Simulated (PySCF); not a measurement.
Gas-phase reaction: Si(OH)₃OCH₃ + 2 H₃SiCCH = CH₃ + 3 SiH + 4 HCHO (formaldehyde)

Method: PySCF energies plus ideal-gas RRHO corrections (1 bar). † marks an energy on the PBE0/def2-TZVP geometry and frequencies; other levels use their own. MP2 and CCSD(T) freeze the core. 6-31G* has spherical d functions here. Open shells (unrestricted): CH₃ (multiplicity 2), SiH (multiplicity 2); the rest are closed-shell singlets. Spin-orbit splitting is ignored; it lowers the true energy and changes the entropy of SiH. B3LYP is the form with VWN-RPA correlation. Si(OH)₃OCH₃: computed as isolated molecules; such fragments, hydroxides, amides, oligomers or adducts are transient or little studied in the gas. MP2 isn't extrapolated to the basis-set limit. CCSD(T) isn't extrapolated to the basis-set limit.

| level | ΔH°(298 K), kJ |
|---|---|
| B3LYP/6-31G* | 1391 |
| BLYP/def2-TZVP† | 1436 |
| CCSD(T)/def2-SVP† | 1405 |
| HF/def2-TZVP† | 1370 |
| M06-2X/def2-TZVP† | (withheld) |
| MP2/def2-TZVPP† | (withheld) |
| PBE/def2-SVP | 1439 |
| PBE0/def2-SVP† | (withheld) |
| r2SCAN/def2-TZVP† | 1629 |
| ωB97X-V/def2-TZVP† | (withheld) |

Q: Some entries are withheld; supply them.

A: 
- M06-2X/def2-TZVP†, ΔH°(298 K), kJ: 1669
- MP2/def2-TZVPP†, ΔH°(298 K), kJ: 1719
- PBE0/def2-SVP†, ΔH°(298 K), kJ: 1477
- ωB97X-V/def2-TZVP†, ΔH°(298 K), kJ: 1628
